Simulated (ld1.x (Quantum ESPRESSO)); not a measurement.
**Pseudopotential generation for copper (Cu): TM, LDA (PZ), scalar-relativistic.**

| Quantity | Value |
| --- | --- |
| Element | copper (Cu) |
| Generator | ld1.x (Quantum ESPRESSO) 7.5 |
| Type | norm-conserving Troullier–Martins (Kleinman–Bylander form) |
| Functional | LDA (PZ) |
| Relativity | scalar-relativistic |
| Frozen core | [Ar] |
| Valence charge | 11 |
| Reference configuration | 3d9 4s0 4p0 (charge +2) |
| Partial waves | 4s (bound, empty): rc 1.50 bohr; 4p (bound, empty): rc 2.25 bohr; 3d (bound): rc 1.30 bohr |
| Local potential | the d channel |
| Core correction | a·sin(br)/r model core inside 0.60 bohr |

All-electron outer shells of the reference configuration (LDA (PZ), scalar-relativistic, ld1.x):

```tsv
shell	level (eV)	outermost node (bohr)	outermost maximum (bohr)
3p	-97.57	0.26	0.62
3d	-29.98	–	0.60
4s	-22.55	0.88	1.93
4p	-15.39	0.95	2.30
```

Estimate the cutoffs (Ry, on a coarse ladder) from which the occupation-weighted sum of valence levels, in a spherical-Bessel basis at the reference potential, stays within 10 and 1 mRy of its value at 400 Ry.

160 Ry and 260 Ry.

Does the potential have ghost states?

Ghost states, extra bound levels that the all-electron valence spectrum of the same l lacks: s at -250.6 eV, p at -132.7 eV. A true bound ghost makes a file unfit for plane-wave use.

Tests: 3d10 4s1 4p0; 3d10 4s0 4p0; 3d8 4s0 4p0; 3d9 4s2 4p0; 3d9 4s1 4p1; 3d10 4s0 4p1; 3d10 4s0.5 4p0. Which has the largest error in its energy relative to the reference configuration, and how large is it?

3d8 4s0 4p0, with -252 meV (all-electron minus pseudo) on +39.36 eV.

The run behind this took 2.1 s (wall time) on one thread (processor not recorded).
